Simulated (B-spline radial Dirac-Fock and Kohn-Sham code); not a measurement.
## Core and valence levels of Fe⁴⁺

System: the Fe⁴⁺ ion in the configuration [Ar] 3d4, inside a Watson sphere of charge -4 and radius 2.7 Å (a model of the Madelung potential; inside it an electron's potential energy is raised by 21.3 eV); nuclear rms radius 3.7377 fm (A = 56).

Input of the calculation (task.json; shells as n, l, electrons):

```json
{"items": [{
  "Z": 26,
  "q": 4,
  "cfg": [[1, 0, 2], [2, 0, 2], [2, 1, 6], [3, 0, 2], [3, 1, 6], [3, 2, 4]],
  "A": 56,
  "rrms": 3.7377,
  "watson": [-4, 2.7],
  "do": ["binding"]
}]}
```

Launch: `python xray_run.py task.json out`

Model: Dirac-Fock (average of configuration) total-energy differences with a finite nucleus, the Breit interaction including its frequency dependence, and self-energy and vacuum-polarisation corrections. Program: a radial B-spline solver. No correlation. Energies are counted from the vacuum level.

All terms are in eV, carry their sign (relaxation lowers the binding energy) and add up to the binding energy; ⟨r⟩ is the mean radius of the orbital in the initial state.

| subshell | −ε (Koopmans) | relaxation | Breit | QED | binding energy | ⟨r⟩ (bohr) |
| --- | --- | --- | --- | --- | --- | --- |
| K (1s) | 7219.1 | -37.52 | -7.77 | -3.59 | 7170.2 | 0.058 |
| L1 (2s) | 924.7 | -14.59 | -0.51 | -0.36 | 909.2 | 0.265 |
| L2 (2p1/2) | 798.7 | -16.21 | -0.88 | 0.05 | 781.7 | 0.233 |
| L3 (2p3/2) | 786.0 | -16.00 | -0.56 | 0.02 | 769.5 | 0.236 |
| M1 (3s) | 153.4 | -2.61 | -0.06 | -0.05 | 150.7 | 0.794 |
| M2 (3p1/2) | 113.0 | -2.49 | -0.09 | 0.01 | 110.4 | 0.826 |
| M3 (3p3/2) | 111.3 | -2.43 | -0.05 | 0.00 | 108.8 | 0.833 |
| M4,5 (3d) | 53.43 | -2.07 | 0.01 | 0.00 | 51.37 | 0.916 |

For the deepest level, K (1s), the Breit terms make up -0.108 % of the binding energy, QED -0.050 % and orbital relaxation -0.523 %.

Spin-orbit splittings: 2p 12.18 eV, 3p 1.63 eV.
